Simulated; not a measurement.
Reactions of H₄NOSb, SMILES `[NH2][SbH][OH]`.

Computed with an electronic-structure code on PBE0-D4/def2-TZVP structures; ΔE is electronic, products minus reactants. CBS: MP2 limit from def2 TZ/QZ plus the TZ coupled-cluster correction, frozen cores. This one scheme is used for every species, atoms too. DFT in def2-TZVPP. No spin–orbit coupling; open shells (•) take unrestricted orbitals. Spin–orbit coupling would lower the free atoms: a little for O. def2 core potentials past Kr. For Sb, Y, Zr outer-core shells are correlated without core-valence functions, so the limit isn't a true one: a few kJ/mol of doubt a bond, and 10 to 20 or more in all where bonds break to atoms. One conformer a species, not always the lowest.

```tsv
reaction	MP2/CBS(def2) (kJ/mol)	B2PLYP (kJ/mol)	PBE-D4 (kJ/mol)
`[NH2][SbH][OH]` + H₂ → `[OH][SbH2]` + NH₃	-3	-17	-14
`[NH2][SbH][OH]` + SiH₄ → `[NH2][SbH][SiH3]` + H₂O	-8	1	-15
`[NH2][SbH][OH]` + H₂S → `[NH2][SbH][SH]` + H₂O	-45	-33	-42
`[NH2][SbH][OH]` + `OC(=S)N[SiH3]` → `[OH][SbH][NH][SiH3]` + `NC(O)=S`	-7	-9	-6
`[NH2][SbH][OH]` → 4 H• + N• + O• + Sb•	2111	2057	2136
`[NH2][SbH][OH]` + H₂ → `[NH2][SbH2]` + H₂O	11	3	5
`[NH2][SbH][OH]` + `CO[Si]O` → `C[O][SbH][NH2]` + `O[Si]O`	-6	-4	-5
`[NH2][SbH][OH]` + `[CH3][Zr]([NH2])([F])[F]` → `[CH3][SbH][OH]` + `[NH2][Zr]([NH2])([F])[F]`	-88	-87	-83
`[NH2][SbH][OH]` + `[CH3][Y]([CH3])[OH]` → `[CH3][SbH][NH2]` + `[CH3][Y]([OH])[OH]`	-172	-165	-154
`[NH2][SbH][OH]` + `CBCC` → `C[CH2][SbH][OH]` + `CBN`	-123	-121	-120
```

Question: Give the CCSD(T)/CBS values in the same order. (Best estimate.)

Answer: the program gave: -12, -8, -39, -6, 2099, 4, -5, -86, -166, -121 kJ/mol.

Largest T1 diagnostic: 0.017, for `[NH2][Zr]([NH2])([F])[F]`.

Wall times of runs on species here (2 to 13 atoms): PBE-D4/def2-TZVPP single point (25 runs), 0.1 to 6 s each; PBE0-D4/def2-TZVPP single point (25 runs), 0.05 to 6 s each; PBE0-D4/def2-TZVP relaxation (25 runs), 0.15 to 63 s each; CCSD(T)/def2-TZVPP single point (25 runs), 0.1 s to 6 min each; PBE0-D4/def2-TZVP vibrational analysis (21 runs), 0.15 s to 4.4 min each. They ran on 2 to 4 threads of various AMD EPYC, Arm Neoverse and Intel Xeon processors (where recorded). Some hosts were shared, and the program was a development build.
